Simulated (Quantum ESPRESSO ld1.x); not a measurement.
All-electron atom: Fm2+ in [Hg] 5f13 6p5 (not the ground configuration). Calculated with ld1.x of Quantum ESPRESSO 7.5: Dirac Kohn-Sham, revPBE, spin-unpolarised, spherical densities, point nucleus; open shells fill j = l - 1/2 first.

Unscreened Slater integrals over Kohn-Sham orbitals (hartree). Large and small components are both included.

integral           value
F0(5f7/2,5f7/2)  0.79154
F2(5f7/2,5f7/2)  0.38334
F4(5f7/2,5f7/2)  0.24765
F6(5f7/2,5f7/2)  0.18098
F0(5f7/2,5f5/2)  0.80674
F2(5f7/2,5f5/2)  0.39159
F4(5f7/2,5f5/2)  0.25331
G2(5f7/2,5f5/2)  0.39091
G4(5f7/2,5f5/2)  0.25297
G6(5f7/2,5f5/2)  0.18500
F0(5f7/2,6p3/2)  0.60805
F2(5f7/2,6p3/2)  0.25766
G2(5f7/2,6p3/2)  0.16694
G4(5f7/2,6p3/2)  0.12205
F0(5f7/2,6p1/2)  0.69057
G4(5f7/2,6p1/2)  0.17187
F0(5f7/2,6s1/2)  0.73982
G3(5f7/2,6s1/2)  0.23168
F0(5f5/2,5f5/2)  0.82271
F2(5f5/2,5f5/2)  0.40070
F4(5f5/2,5f5/2)  0.25965
F0(5f5/2,6p3/2)  0.61448
F2(5f5/2,6p3/2)  0.25509
G2(5f5/2,6p3/2)  0.15860
G4(5f5/2,6p3/2)  0.11698
F0(5f5/2,6p1/2)  0.69997
G2(5f5/2,6p1/2)  0.23382
F0(5f5/2,6s1/2)  0.75128
G3(5f5/2,6s1/2)  0.22895
F0(6p3/2,6p3/2)  0.53375
F2(6p3/2,6p3/2)  0.29087
F0(6p3/2,6p1/2)  0.57733
G2(6p3/2,6p1/2)  0.28663
F0(6p3/2,6s1/2)  0.59967
G1(6p3/2,6s1/2)  0.33556
F0(6p1/2,6p1/2)  0.63907
F0(6p1/2,6s1/2)  0.67254
G1(6p1/2,6s1/2)  0.46203
F0(6s1/2,6s1/2)  0.71329

Cost: the run behind this took 1.7 s of wall time on one thread (processor not recorded).
